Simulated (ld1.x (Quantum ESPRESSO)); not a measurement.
Pseudopotential generation for gold (Au): PAW, PBE, scalar-relativistic.

gold, PAW, made with ld1.x (Quantum ESPRESSO) 7.5 (PBE, scalar-relativistic). Core [Xe] 4f14, reference 5d8 6s0 6p0 (charge +3). Waves: 6s (bound, empty): rcut 1.70, rcutus 2.15 bohr; 6s channel at 2.75 Ry: rcut 1.70, rcutus 2.15 bohr; 6p (bound, empty): rcut 1.55, rcutus 2.20 bohr; 6p channel at 1.5 Ry: rcut 1.55, rcutus 2.20 bohr; 5d (bound): rcut 1.00, rcutus 1.20 bohr; 5d channel at -1.3 Ry: rcut 1.00, rcutus 1.20 bohr. Local part: all-electron potential smoothed inside 1.10 bohr (lloc = -2). Core correction: Bessel-smoothed model core inside 1.10 bohr. Augmentation charge: BESSEL, radius 0.75 bohr.

All-electron outer shells of the reference configuration (PBE, scalar-relativistic, ld1.x):

| shell | level (eV) | outermost node (bohr) | outermost maximum (bohr) |
| --- | --- | --- | --- |
| 5p | -95.68 | 0.52 | 0.96 |
| 5d | -40.63 | 0.56 | 1.18 |
| 6s | -33.27 | 1.09 | 2.05 |
| 6p | -23.63 | 1.27 | 2.50 |

(1) Does the generator finish with these settings?

Results:

(1) No. ld1.x (Quantum ESPRESSO) 7.5 stopped with "new_paw_hamiltonian: negative rho": the spherical valence density built from the smooth waves and the augmentation charge turned negative at some radius.

The run behind this lasted 0.21 s of wall time on one thread (processor not recorded).
